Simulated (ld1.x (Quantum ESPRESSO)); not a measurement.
**Logarithmic derivatives: actinium (Ac), TM**

```json
{
 "Element": "actinium (Ac)",
 "Generator": "ld1.x (Quantum ESPRESSO) 7.5",
 "Type": "norm-conserving Troullier–Martins (Kleinman–Bylander form)",
 "Functional": "PBE",
 "Relativity": "scalar-relativistic",
 "Frozen core": "[Xe] 4f14 5d10",
 "Valence charge": "11",
 "Reference configuration": "5f0 6s2 6p6 6d1 7s0 7p0 (charge +2)",
 "Partial waves": "6s (bound): rc 2.40 bohr; 6p (bound): rc 2.15 bohr; 6d (bound): rc 2.60 bohr; 5f (bound, empty): rc 2.20 bohr",
 "Local potential": "all-electron potential smoothed inside 1.60 bohr (lloc = -2)",
 "Core correction": "Bessel-smoothed model core inside 1.50 bohr"
}
```

The phase is arctan(r·u′/u) with u = r·R(r), unwrapped; energies in Ry, scanned from -6 to 5 Ry. A pole is an energy at which the radial function vanishes at the test radius. The pseudo phase is shifted by a multiple of π to meet the all-electron one at the reference energy, and phase errors are pseudo minus all-electron; the curves can meet again beyond the range given. Levels narrower than the energy grid can be missing from the lists of poles.

```
channel  radius (bohr)  reference energy (Ry)  poles, all-electron       poles, pseudo  unbroken range about the reference energy with phases within 0.05 rad  phase error 1 Ry above the reference energy (rad)
      s           2.84                  -3.90          -3.71, 3.08  -3.71, -1.63, 3.79                                                             below -2.4                                             -0.013
      p           2.84                  -2.39                -1.85         -1.86, 2.33                                                             below -0.1                                             -0.004
      d           2.84                  -0.98                 0.62          0.50, 4.17                                                              below 1.3                                             -0.010
      f           2.84                  -0.89          -0.59, 4.13         -0.59, 4.50                                                              below 0.9                                             +0.006
```

Note: ghost state, extra bound levels that the all-electron valence spectrum of the same l lacks: s at -24.4 eV. A true bound ghost makes a file unfit for plane-wave use.

Phases in the s channel:

```csv
E (Ry),all-electron,pseudo
-6.00,1.377,1.377
-5.48,1.354,1.353
-4.96,1.314,1.312
-4.44,1.191,1.187
-3.92,-1.278,-1.278
-3.40,-1.684,-1.688
-2.88,-1.762,-1.776
-2.36,-1.823,-1.877
-1.84,-1.899,-3.342
-1.32,-2.025,-4.912
-0.80,-2.307,-5.078
-0.28,-3.115,-5.341
0.24,-4.052,-6.088
0.76,-4.392,-7.130
1.28,-4.533,-7.509
1.80,-4.610,-7.659
2.32,-4.660,-7.738
2.84,-4.698,-7.790
3.36,-4.729,-7.828
3.88,-4.757,-7.859
4.40,-4.785,-7.887
4.92,-4.817,-7.916
```

The calculation behind this took 2.9 s on one thread (processor not recorded).
